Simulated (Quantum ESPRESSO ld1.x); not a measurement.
The numbers below are computed, except where a source is named.
Question: Species: U89+. Configuration: [He] 2s1. Level of theory: scalar-relativistic Kohn-Sham, LDA (Slater exchange, Perdew-Zunger correlation), spin-polarised, spherical densities, point nucleus; open shells are filled with parallel spins first (ld1.x of Quantum ESPRESSO 7.5). Some entries of the table are withheld. Estimate them.

orbital,occ.,eigenvalue (eV),<1/r> (bohr^-1),<r^2> (bohr^2)
1s up,1,(1),123.3,0.0002592
1s down,1,(2),123.3,0.0002591
2s up,1,-32771.2,30.28,0.003609
2s down,0,-32620.1,30.27,0.003614

Answer: 
(1) 1s up eigenvalue (eV): -128949
(2) 1s down eigenvalue (eV): -128908

Run time: the calculation behind this needed 0.55 s of wall time on one thread (processor not recorded).
